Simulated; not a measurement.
PBE exchange is replaced step by step with exact exchange (0 % is PBE, 25 % PBE0; no dispersion term), basis def2-TZVP. System: the cluster SiPt2 (the lowest singlet isomer of a short search). Charge 0, multiplicity 1. Geometry: PBE0-D4/def2-TZVP, each spin state at its own.

The relaxed triplet has other bonds than the singlet, so its gap is one between isomers.

Geometry of the singlet:

```xyz
3

Pt   -1.4401   -0.8169   -1.2446
Pt    1.4401    0.8169    1.2446
Si    0.0000    0.0000    0.0000
```

In the def2 sets Pt takes a core potential; there is no spin–orbit coupling. At PBE-D4/def2-TZVP the gap within one spin of the charge 0 quintet nearly closes, so an electron or hole may be smeared out by delocalisation error. The structure comes from a short search, and lower isomers may exist.

```json
{"exact exchange (%)": "0", "HOMO (eV)": "-5.50", "LUMO (eV)": "-3.75", "gap (eV)": "1.75", "triplet − singlet (kJ/mol)": "99.7", "quintet − singlet (kJ/mol)": "361.7"}
{"exact exchange (%)": "5", "HOMO (eV)": "-5.64", "LUMO (eV)": "-3.57", "gap (eV)": "2.07", "triplet − singlet (kJ/mol)": "101.7", "quintet − singlet (kJ/mol)": "365.7"}
{"exact exchange (%)": "10", "HOMO (eV)": "-5.78", "LUMO (eV)": "-3.39", "gap (eV)": "2.39", "triplet − singlet (kJ/mol)": "103.6", "quintet − singlet (kJ/mol)": "363.1"}
{"exact exchange (%)": "15", "HOMO (eV)": "-5.91", "LUMO (eV)": "-3.21", "gap (eV)": "2.71", "triplet − singlet (kJ/mol)": "105.3", "quintet − singlet (kJ/mol)": "358.3"}
{"exact exchange (%)": "25", "HOMO (eV)": "-6.19", "LUMO (eV)": "-2.84", "gap (eV)": "3.36", "triplet − singlet (kJ/mol)": "108.3", "quintet − singlet (kJ/mol)": "347.7"}
{"exact exchange (%)": "35", "HOMO (eV)": "-6.47", "LUMO (eV)": "-2.46", "gap (eV)": "4.01", "triplet − singlet (kJ/mol)": "110.9", "quintet − singlet (kJ/mol)": "336.1"}
{"exact exchange (%)": "50", "HOMO (eV)": "-6.89", "LUMO (eV)": "-1.89", "gap (eV)": "5.00", "triplet − singlet (kJ/mol)": "113.8", "quintet − singlet (kJ/mol)": "317.6"}
```

The spin gap doesn't follow a straight line here, which points to a change of state along the sweep.

Run times: 21 timed runs behind this (inputs of 3 atoms) needed 1.1 to 53 s of wall time each (median 3 s), on 4 threads of Arm Neoverse V1. Among them: PBE-D4/def2-TZVP single point (3 runs), 1.1 to 11 s each; PBE0-D4/def2-TZVP single point (3 runs), 1.4 to 53 s each. Launch command: `dft run in.yaml --threads 4 --pin off --events-out ev --progress --plain --max-ram 3916MiB`. The times give a sense of scale, and aren't a controlled comparison. The hosts were shared, so the times are rough. The program was a development build.
